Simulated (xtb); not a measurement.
xtb input (GFN2-xTB):

```bash
xtb mol.xyz --gfn 2 --sp --chrg 1 --uhf 1
```
mol.xyz:
```
3

Te    -0.00086602     0.04357642    -0.00046690
H     -1.16344719    -1.15662377     0.00586249
H      1.20848046    -1.10935031     0.01841644
```

Output:

```
-----------------------------------------------------------
     |                   =====================                   |
     |                           x T B                           |
     |                   =====================                   |
     |                         S. Grimme                         |
     |          Mulliken Center for Theoretical Chemistry        |
     |                    University of Bonn                     |
      -----------------------------------------------------------

   xtb is free software: you can redistribute it and/or modify it under
   the terms of the GNU Lesser General Public License as published by
   the Free Software Foundation, either version 3 of the License, or
   (at your option) any later version.

   xtb is distributed in the hope that it will be useful,
   but WITHOUT ANY WARRANTY; without even the implied warranty of
   MERCHANTABILITY or FITNESS FOR A PARTICULAR PURPOSE.  See the
   GNU Lesser General Public License for more details.

   Cite this work as:
   * C. Bannwarth, E. Caldeweyher, S. Ehlert, A. Hansen, P. Pracht,
     J. Seibert, S. Spicher, S. Grimme, WIREs Comput. Mol. Sci., 2020, 11,
     e01493. DOI: 10.1002/wcms.1493

   for GFN2-xTB:
   * C. Bannwarth, S. Ehlert and S. Grimme., J. Chem. Theory Comput., 2019,
     15, 1652-1671. DOI: 10.1021/acs.jctc.8b01176
   for GFN1-xTB:
   * S. Grimme, C. Bannwarth, P. Shushkov, J. Chem. Theory Comput., 2017,
     13, 1989-2009. DOI: 10.1021/acs.jctc.7b00118
   for GFN0-xTB:
   * P. Pracht, E. Caldeweyher, S. Ehlert, S. Grimme, ChemRxiv, 2019, preprint.
     DOI: 10.26434/chemrxiv.8326202.v1
   for GFN-FF:
   * S. Spicher and S. Grimme, Angew. Chem. Int. Ed., 2020, 59, 15665-15673.
     DOI: 10.1002/anie.202004239

   for ALPB and GBSA implicit solvation:
   * S. Ehlert, M. Stahn, S. Spicher, S. Grimme, J. Chem. Theory Comput.,
     2021, 17, 4250-4261. DOI: 10.1021/acs.jctc.1c00471

   for ddCOSMO and CPCM-X implicit solvation:
   * M. Stahn, S. Ehlert, S. Grimme, J. Phys. Chem. A,
     2023, XX, XXXX-XXXX. DOI: 10.1021/acs.jpca.3c04382

   for DFT-D4:
   * E. Caldeweyher, C. Bannwarth and S. Grimme, J. Chem. Phys., 2017,
     147, 034112. DOI: 10.1063/1.4993215
   * E. Caldeweyher, S. Ehlert, A. Hansen, H. Neugebauer, S. Spicher,
     C. Bannwarth and S. Grimme, J. Chem. Phys., 2019, 150, 154122.
     DOI: 10.1063/1.5090222
   * E. Caldeweyher, J.-M. Mewes, S. Ehlert and S. Grimme, Phys. Chem. Chem. Phys.
     2020, 22, 8499-8512. DOI: 10.1039/D0CP00502A

   for sTDA-xTB:
   * S. Grimme and C. Bannwarth, J. Chem. Phys., 2016, 145, 054103.
     DOI: 10.1063/1.4959605

   in the mass-spec context:
   * V. Asgeirsson, C. Bauer and S. Grimme, Chem. Sci., 2017, 8, 4879.
     DOI: 10.1039/c7sc00601b
   * J. Koopman and S. Grimme, ACS Omega 2019, 4, 12, 15120-15133.
     DOI: 10.1021/acsomega.9b02011

   for metadynamics refer to:
   * S. Grimme, J. Chem. Theory Comput., 2019, 155, 2847-2862
     DOI: 10.1021/acs.jctc.9b00143

   for SPH calculations refer to:
   * S. Spicher and S. Grimme, J. Chem. Theory Comput., 2021, 17, 1701-1714
     DOI: 10.1021/acs.jctc.0c01306

   for ONIOM refer to:
   * C. Plett, A. Katbashev, S. Ehlert, S. Grimme, M. Bursch,
     Phys. Chem. Chem. Phys., 2023, 25, 17860-17868. DOI: 10.1039/D3CP02178E

   for DIPRO refer to:
   * J. Kohn, N. Gildemeister, S. Grimme, D. Fazzi, A. Hansen,
     J. Chem. Phys., 2023, just accepted.

   for PTB refer to:
   * S. Grimme, M. Mueller, A. Hansen, J. Chem. Phys., 2023, 158, 124111.
     DOI: 10.1063/5.0137838

   with help from (in alphabetical order)
   P. Atkinson, C. Bannwarth, F. Bohle, G. Brandenburg, E. Caldeweyher
   M. Checinski, S. Dohm, S. Ehlert, S. Ehrlich, I. Gerasimov, C. Hölzer
   A. Katbashev, J. Kohn, J. Koopman, C. Lavigne, S. Lehtola, F. März, M. Müller,
   F. Musil, H. Neugebauer, J. Pisarek, C. Plett, P. Pracht, F. Pultar,
   J. Seibert, P. Shushkov, S. Spicher, M. Stahn, M. Steiner, T. Strunk,
   J. Stückrath, T. Rose, and J. Unsleber

   ID    Z sym.   atoms
    1   52 Te     1
    2    1 H      2, 3

           -------------------------------------------------
          |                Calculation Setup                |
           -------------------------------------------------

           -------------------------------------------------
          |                 G F N 2 - x T B                 |
           -------------------------------------------------

        Reference                      10.1021/acs.jctc.8b01176
      * Hamiltonian:
        H0-scaling (s, p, d)           1.850000    2.230000    2.230000
        zeta-weighting                 0.500000
      * Dispersion:
        s8                             2.700000
        a1                             0.520000
        a2                             5.000000
        s9                             5.000000
      * Repulsion:
        kExp                           1.500000    1.000000
        rExp                           1.000000
      * Coulomb:
        alpha                          2.000000
        third order                    shell-resolved
        anisotropic                    true
        a3                             3.000000
        a5                             4.000000
        cn-shift                       1.200000
        cn-exp                         4.000000
        max-rad                        5.000000

          ...................................................
          :                      SETUP                      :
          :.................................................:
          :  # basis functions                  12          :
          :  # atomic orbitals                  11          :
          :  # shells                            5          :
          :  # electrons                         7          :
          :  max. iterations                   250          :
          :  Hamiltonian                  GFN2-xTB          :
          :  restarted?                      false          :
          :  GBSA solvation                  false          :
          :  PC potential                    false          :
          :  electronic temp.          300.0000000     K    :
          :  accuracy                    1.0000000          :
          :  -> integral cutoff          0.2500000E+02      :
          :  -> integral neglect         0.1000000E-07      :
          :  -> SCF convergence          0.1000000E-05 Eh   :
          :  -> wf. convergence          0.1000000E-03 e    :
          :  Broyden damping             0.4000000          :
          :  net charge                          1          :
          :  unpaired electrons                  1          :
          ...................................................

 iter      E             dE          RMSdq      gap      omega  full diag
   1     -3.4688000 -0.346880E+01  0.182E+01    5.31       0.0  T
   2     -3.5538252 -0.850252E-01  0.687E+00    4.26       1.0  T
   3     -3.5601217 -0.629646E-02  0.591E+00    4.62       1.0  T
   4     -3.5666553 -0.653364E-02  0.790E-01    4.37       1.0  T
   5     -3.5668659 -0.210609E-03  0.245E-01    4.42       1.0  T
   6     -3.5668873 -0.213472E-04  0.579E-03    4.41      10.0  T
   7     -3.5668873  0.750311E-08  0.600E-03    4.41       9.6  T
   8     -3.5668873 -0.154052E-07  0.357E-04    4.41     161.6  T
   9     -3.5668873 -0.125379E-09  0.918E-05    4.41     629.2  T

   *** convergence criteria satisfied after 9 iterations ***

         #    Occupation            Energy/Eh            Energy/eV
      -------------------------------------------------------------
         1        2.0000           -1.2062482             -32.8237
         2        2.0000           -0.7984987             -21.7283
         3        2.0000           -0.7902489             -21.5038
         4        1.0000           -0.7218770             -19.6433 (HOMO)
         5                         -0.5597623             -15.2319 (LUMO)
         6                         -0.4763264             -12.9615
         7                         -0.4053578             -11.0303
         8                         -0.3838885             -10.4461
         9                         -0.3812291             -10.3738
       ...                                ...                  ...
        11                          0.3922755              10.6744
      -------------------------------------------------------------
                  HL-Gap            0.1621147 Eh            4.4114 eV
             Fermi-level           -0.6988886 Eh          -19.0177 eV

 SCC (total)                   0 d,  0 h,  0 min,  0.003 sec
 SCC setup                      ...        0 min,  0.000 sec (  5.124%)
 Dispersion                     ...        0 min,  0.000 sec (  1.317%)
 classical contributions        ...        0 min,  0.000 sec (  1.476%)
 integral evaluation            ...        0 min,  0.000 sec ( 11.972%)
 iterations                     ...        0 min,  0.002 sec ( 60.755%)
 molecular gradient             ...        0 min,  0.000 sec ( 10.338%)
 printout                       ...        0 min,  0.000 sec (  6.686%)

         :::::::::::::::::::::::::::::::::::::::::::::::::::::
         ::                     SUMMARY                     ::
         :::::::::::::::::::::::::::::::::::::::::::::::::::::
         :: total energy              -3.558839769120 Eh    ::
         :: gradient norm              0.012279626382 Eh/a0 ::
         :: HOMO-LUMO gap              4.411365760482 eV    ::
         ::.................................................::
         :: SCC energy                -3.566887287419 Eh    ::
         :: -> isotropic ES            0.160279299101 Eh    ::
         :: -> anisotropic ES         -0.008761826110 Eh    ::
         :: -> anisotropic XC         -0.002326448034 Eh    ::
         :: -> dispersion             -0.000275640573 Eh    ::
         :: repulsion energy           0.008047518298 Eh    ::
         :: add. restraining           0.000000000000 Eh    ::
         :: total charge               1.000000000000 e     ::
         :::::::::::::::::::::::::::::::::::::::::::::::::::::

           -------------------------------------------------
          |                Property Printout                |
           -------------------------------------------------

    * Orbital Energies and Occupations

         #    Occupation            Energy/Eh            Energy/eV
      -------------------------------------------------------------
         1        2.0000           -1.2062482             -32.8237
         2        2.0000           -0.7984987             -21.7283
         3        2.0000           -0.7902489             -21.5038
         4        1.0000           -0.7218770             -19.6433 (HOMO)
         5                         -0.5597623             -15.2319 (LUMO)
         6                         -0.4763264             -12.9615
         7                         -0.4053578             -11.0303
         8                         -0.3838885             -10.4461
         9                         -0.3812291             -10.3738
        10                         -0.0102970              -0.2802
        11                          0.3922755              10.6744
      -------------------------------------------------------------
                  HL-Gap            0.1621147 Eh            4.4114 eV
             Fermi-level           -0.6988886 Eh          -19.0177 eV

     #   Z          covCN         q      C6AA      α(0)
     1  52 Te       1.892     0.308   397.715    36.860
     2   1 H        0.946     0.346     0.586     1.197
     3   1 H        0.946     0.346     0.586     1.197

 Mol. C6AA /au·bohr⁶  :        460.542242
 Mol. C8AA /au·bohr⁸  :      42518.172695
 Mol. α(0) /au        :         39.253828

Wiberg/Mayer (AO) data.
Note: The following floating-point exceptions are signalling: IEEE_DENORMAL
normal termination of xtb
largest (>0.10) Wiberg bond orders for each atom

 ---------------------------------------------------------------------------
     #   Z sym  total        # sym  WBO       # sym  WBO       # sym  WBO
 ---------------------------------------------------------------------------
     1  52 Te   1.741 --     3 H    0.871     2 H    0.871
     2   1 H    0.880 --     1 Te   0.871
     3   1 H    0.880 --     1 Te   0.871
 ---------------------------------------------------------------------------

Topologies differ in total number of bonds
Writing topology from bond orders to xtbtopo.mol

molecular dipole:
                 x           y           z       tot (Debye)
 q only:        0.029      -1.456       0.016
   full:        0.016      -0.815       0.009       2.072
molecular quadrupole (traceless):
                xx          xy          yy          xz          yz          zz
 q only:        1.889       0.009       1.437       0.029      -0.050      -3.326
  q+dip:        2.112       0.007       1.796       0.033      -0.060      -3.908
   full:        1.633       0.023       0.485       0.020      -0.027      -2.118

           -------------------------------------------------
          | TOTAL ENERGY               -3.558839769120 Eh   |
          | GRADIENT NORM               0.012279626382 Eh/α |
          | HOMO-LUMO GAP               4.411365760482 eV   |
           -------------------------------------------------

------------------------------------------------------------------------
------------------------------------------------------------------------
 total:
 SCF:
```
